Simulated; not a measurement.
The nobelium ion No53+, configuration [Kr] 4d10 4f3 (the NIST ground configuration).

Calculated with a radial shooting solver on a logarithmic mesh with Libxc functionals: Dirac Kohn-Sham, PBE, spin-unpolarised, spherical densities, finite nucleus; open shells fill j = l - 1/2 first; Fermi nuclear charge, rms radius 5.9 fm (estimated from 0.836 A^(1/3) + 0.57 fm).

Energy parts (Ry):
part                        energy
total                  -69601.6612
kinetic                 92000.1962
electron-nucleus      -175616.8463
Hartree                 14959.9719
exchange-correlation     -944.9830

Orbitals (lengths in bohr, moments of r in powers of bohr):
[
 {"orbital": "1s1/2", "occ.": "2", "eigenvalue (Ry)": "-11178.98", "<1/r>": "149.4", "small-component weight": "1.63e-01"},
 {"orbital": "2s1/2", "occ.": "2", "eigenvalue (Ry)": "-2329.622", "<1/r>": "38.80", "small-component weight": "3.92e-02"},
 {"orbital": "2p1/2", "occ.": "2", "eigenvalue (Ry)": "-2264.622", "<1/r>": "38.92", "small-component weight": "3.96e-02"},
 {"orbital": "2p3/2", "occ.": "4", "eigenvalue (Ry)": "-1787.737", "<1/r>": "25.72", "small-component weight": "3.18e-02"},
 {"orbital": "3s1/2", "occ.": "2", "eigenvalue (Ry)": "-745.8820", "<1/r>": "14.00", "small-component weight": "1.38e-02"},
 {"orbital": "3p1/2", "occ.": "2", "eigenvalue (Ry)": "-715.7106", "<1/r>": "13.93", "small-component weight": "1.38e-02"},
 {"orbital": "3p3/2", "occ.": "4", "eigenvalue (Ry)": "-601.3338", "<1/r>": "10.44", "small-component weight": "1.16e-02"},
 {"orbital": "3d3/2", "occ.": "4", "eigenvalue (Ry)": "-554.5982", "<1/r>": "10.32", "small-component weight": "1.14e-02"},
 {"orbital": "3d5/2", "occ.": "6", "eigenvalue (Ry)": "-532.9031", "<1/r>": "9.698", "small-component weight": "1.09e-02"},
 {"orbital": "4s1/2", "occ.": "2", "eigenvalue (Ry)": "-322.8073", "<1/r>": "6.345", "small-component weight": "5.78e-03"},
 {"orbital": "4p1/2", "occ.": "2", "eigenvalue (Ry)": "-308.8528", "<1/r>": "6.262", "small-component weight": "5.71e-03"},
 {"orbital": "4p3/2", "occ.": "4", "eigenvalue (Ry)": "-273.1074", "<1/r>": "5.062", "small-component weight": "4.93e-03"},
 {"orbital": "4d3/2", "occ.": "4", "eigenvalue (Ry)": "-251.6506", "<1/r>": "4.927", "small-component weight": "4.73e-03"},
 {"orbital": "4d5/2", "occ.": "6", "eigenvalue (Ry)": "-244.9357", "<1/r>": "4.710", "small-component weight": "4.56e-03"},
 {"orbital": "4f5/2", "occ.": "3", "eigenvalue (Ry)": "-218.8606", "<1/r>": "4.522", "small-component weight": "4.23e-03"},
 {"orbital": "4f7/2", "occ.": "0", "eigenvalue (Ry)": "-216.7607", "<1/r>": "4.442", "small-component weight": "4.16e-03"}
]

The highest occupied level is 4f5/2 at -2977.8 eV. For comparison, the ionisation energy in NIST's Atomic Spectra Database is 2950 eV (theoretical). In exact Kohn-Sham theory the highest level is minus the ionisation energy, but local and semilocal functionals leave it too shallow, through self-interaction and a potential that decays too fast; potentials with the right tail come closer. The density falls to 0.001 e/bohr^3 at r = 0.82 bohr. Summed over all electrons, <r^2> = 2.122 bohr^2, which gives a Langevin (diamagnetic) susceptibility term of -1.68 x 10^-6 cm^3/mol.

Beside tabulated values, note that spin-unpolarised runs miss the spin-polarisation part of the exchange energy of open shells.

Run time: the run behind this took 0.12 s on one thread (processor not recorded).
